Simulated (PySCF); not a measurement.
Compound: C6H14O2Si.
Atom-mapped SMILES: `[CH3:1][O:2][SiH:3]([O:4][CH3:5])[CH:6]1[CH2:7][CH2:8][CH2:9]1` (hydrogens: H10, H11, H12 on C1; H13 on Si3; H14, H15, H16 on C5; H17 on C6; H18, H19 on C7; H20, H21 on C8; H22, H23 on C9)

Computed by this run: PySCF 2.14.0, PBE0-D3(BJ)/def2-SVP geometry optimisation, gas phase; density fitting, grid level 1; the optimiser is geomeTRIC in internal coordinates, started from a GFN2-xTB structure with every atom displaced at random (about 0.01 Å).

Step 0: E = -18397.7973 eV
```
atom  x, y, z in Å  |  force x, y, z in eV/Å
C1     -2.3861   -2.1743   -0.8458   -1.000   1.611   0.451
O2     -1.2095   -1.5888   -0.4135    0.399  -1.094  -0.315
Si3    -0.9935   -0.1325    0.2462    2.171   0.059   1.185
O4     -1.6651    0.9369   -0.7473   -0.887   0.851  -1.218
C5     -1.6946    2.3233   -0.6963    0.179  -0.138   0.988
C6      0.9047    0.0756    0.3249   -0.647  -0.043   0.452
C7      1.7914   -1.1790    0.5665   -0.226   0.369  -0.159
C8      2.7188   -0.7329   -0.5835   -1.852  -0.150   0.291
C9      1.6551    0.3037   -0.9854   -0.198  -0.839  -1.085
H10    -3.0234   -2.4450    0.0140   -0.048  -0.276  -0.034
H11    -2.9762   -1.4430   -1.4523    0.163  -0.435   0.049
H12    -2.1591   -3.0309   -1.4360    0.161  -1.098  -0.674
H13    -1.6130   -0.0185    1.5776   -0.271  -0.020   0.446
H14    -2.2040    2.6840    0.2293    0.103  -0.015  -0.312
H15    -2.2348    2.6933   -1.5573   -0.265   0.337  -0.500
H16    -0.6706    2.7298   -0.6910    0.042   0.223  -0.109
H17     1.1735    0.8638    1.0407   -0.067   0.143   0.190
H18     1.2385   -2.0914    0.3516   -0.082  -0.409  -0.145
H19     2.2371   -1.2662    1.5528    0.204  -0.070   0.463
H20     2.9251   -1.4943   -1.3098    0.419  -0.615  -0.682
H21     3.6092   -0.2797   -0.2335    1.367   0.563   0.441
H22     2.0319    1.2888   -1.1890    0.206   0.986  -0.073
H23     1.0869   -0.0090   -1.8914    0.131   0.058   0.351
```

Step 1: E = -18398.0615 eV
```
atom  x, y, z in Å  |  force x, y, z in eV/Å
C1     -2.4008   -2.1638   -0.8554    0.205  -0.352  -0.208
O2     -1.1830   -1.6314   -0.4181    0.080   0.092   0.017
Si3    -0.9378   -0.1354    0.2504   -0.105   0.176  -0.082
O4     -1.6550    0.9598   -0.7922    0.123  -0.246   0.115
C5     -1.6967    2.3480   -0.6687   -0.037   0.002  -0.186
C6      0.9155    0.0983    0.3404   -0.071  -0.064  -0.039
C7      1.7871   -1.1636    0.5915   -0.007  -0.121   0.126
C8      2.7021   -0.7478   -0.5724    0.312   0.038  -0.008
C9      1.6469    0.2762   -1.0189    0.060   0.235  -0.004
H10    -3.0524   -2.4522   -0.0121   -0.025   0.025   0.038
H11    -2.9471   -1.4620   -1.5022   -0.081   0.108  -0.033
H12    -2.1889   -3.0780   -1.4499   -0.090   0.237   0.185
H13    -1.6261   -0.0435    1.5809    0.030   0.019  -0.018
H14    -2.1701    2.6721    0.2746   -0.026   0.036   0.059
H15    -2.2904    2.7584   -1.5058    0.053  -0.015   0.125
H16    -0.6906    2.8044   -0.7233    0.009  -0.006   0.028
H17     1.1838    0.9055    1.0418   -0.052   0.018   0.000
H18     1.2383   -2.0943    0.3791    0.004   0.033   0.003
H19     2.2480   -1.2543    1.5883   -0.021   0.009  -0.049
H20     2.9628   -1.5311   -1.3039    0.026   0.047   0.081
H21     3.6416   -0.2684   -0.2272   -0.254  -0.120  -0.086
H22     2.0048    1.2942   -1.2557   -0.071  -0.117   0.022
H23     1.0505   -0.0775   -1.8698   -0.062  -0.033  -0.087
```

Problem. Estimate the geometry and energy of step 2. (The exact step hangs on the optimiser's Hessian estimate; all steps are aligned on step 1, rigid shifts and turns removed.)

Solution. E = -18398.0726 eV, largest force 0.112 eV/Å
```
atom  x, y, z in Å  |  force x, y, z in eV/Å
C1     -2.3964   -2.1553   -0.8633   -0.017  -0.021  -0.033
O2     -1.1745   -1.6334   -0.4257    0.060  -0.020  -0.029
Si3    -0.9371   -0.1400    0.2457   -0.070   0.081  -0.031
O4     -1.6519    0.9472   -0.7974    0.015  -0.071   0.003
C5     -1.6912    2.3347   -0.6619    0.012   0.009   0.016
C6      0.9083    0.0951    0.3310    0.027  -0.058  -0.019
C7      1.7881   -1.1598    0.5971    0.006   0.006   0.036
C8      2.7051   -0.7427   -0.5681    0.026  -0.002  -0.019
C9      1.6381    0.2671   -1.0308    0.009   0.021   0.001
H10    -3.0484   -2.4292   -0.0139   -0.025   0.006   0.000
H11    -2.9407   -1.4404   -1.5044   -0.006  -0.001   0.014
H12    -2.2061   -3.0682   -1.4513    0.005   0.039   0.034
H13    -1.6211   -0.0416    1.5762    0.004   0.004   0.004
H14    -2.1649    2.6515    0.2865    0.000   0.007   0.004
H15    -2.2808    2.7612   -1.4890   -0.001  -0.012   0.011
H16    -0.6823    2.7866   -0.7047    0.000   0.002   0.007
H17     1.1660    0.9115    1.0256   -0.005   0.017  -0.004
H18     1.2478   -2.0960    0.3916   -0.009   0.014  -0.015
H19     2.2456   -1.2359    1.5949    0.004   0.001  -0.004
H20     2.9833   -1.5300   -1.2852    0.018   0.004   0.009
H21     3.6294   -0.2510   -0.2239   -0.047  -0.003   0.001
H22     1.9813    1.2841   -1.2757   -0.007  -0.011  -0.004
H23     1.0447   -0.1019   -1.8820    0.001  -0.012   0.018
```

The energy changes by -0.0110 eV. The first-order estimate −F·Δx gives -0.0184 eV and the mean of the old and new forces, exact on a quadratic surface, -0.0109 eV. The step makes an angle of 78° with the force vector and moves no atom by more than 0.032 Å.

The cost below is that of the whole optimisation. On one thread, Arm Neoverse V1 (aarch64), shared host with 32 logical CPUs at a one-minute load of 21, this took 4.7 min of wall time and 0.91 GiB of memory at its peak.
